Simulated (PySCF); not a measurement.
**Substituent effects on chemical shifts**

Parent skeleton `[CH:1]1=[CH:2][SiH2:3][SiH2:4][CH2:5]1`; one hydrogen on atom 5 is replaced by X. Hydrogens on one atom are averaged.

PySCF calculation with shielding tensors at PBE0/pcSseg-1 (GIAO) and coordinates at the GFN2-xTB level; one averaged value for each set of equivalent atoms, one computed conformer, relativity neglected, gas phase.

Scale: TMS for 13C and 29Si and 1H (reference shieldings calculated alike).

Parent (X = H): C1 161.3, C2 132.6, Si3 -72.7, Si4 -80.0, C5 21.6, H(C1) 7.20, H(C2) 6.37, H(Si3) 4.32, H(Si4) 3.82 ppm. Effects are Δδ = δ(X) − δ(H), positive for deshielding.

Problem. Order these by the shift of C1, most shielded first.
A. X = CH2F
B. X = 2-furyl
C. X = OC2H5
D. X = OCOCH3
E. X = CONMe2

Solution. E (-8.5 ppm), D (-3.3 ppm), B (-0.2 ppm), A (+2.0 ppm), C (+5.5 ppm).

Problem. Order these by the shift of Si3, most shielded first.
A. X = iPr
B. X = CONMe2
C. X = OCOCH3
D. X = tBu
E. X = CH2CF3
F. X = OC2H5

Solution. C (-11.0 ppm), A (-4.3 ppm), D (-2.3 ppm), F (+0.4 ppm), E (+2.4 ppm), B (+7.2 ppm).

Problem. Order these by the shift of H(C2), most shielded first.
A. X = cBu
B. X = OCOCH3
C. X = iPr

Solution. A (-0.13 ppm), C (+0.14 ppm), B (+0.27 ppm).

Run times: 10 timed runs behind this (PBE0/pcSseg-1 NMR shielding; inputs of 13 to 25 atoms) took 23 to 80 s of wall time each (median 60 s), on one thread of Arm Neoverse V1 or Arm Neoverse V2. The hosts were shared with other jobs.
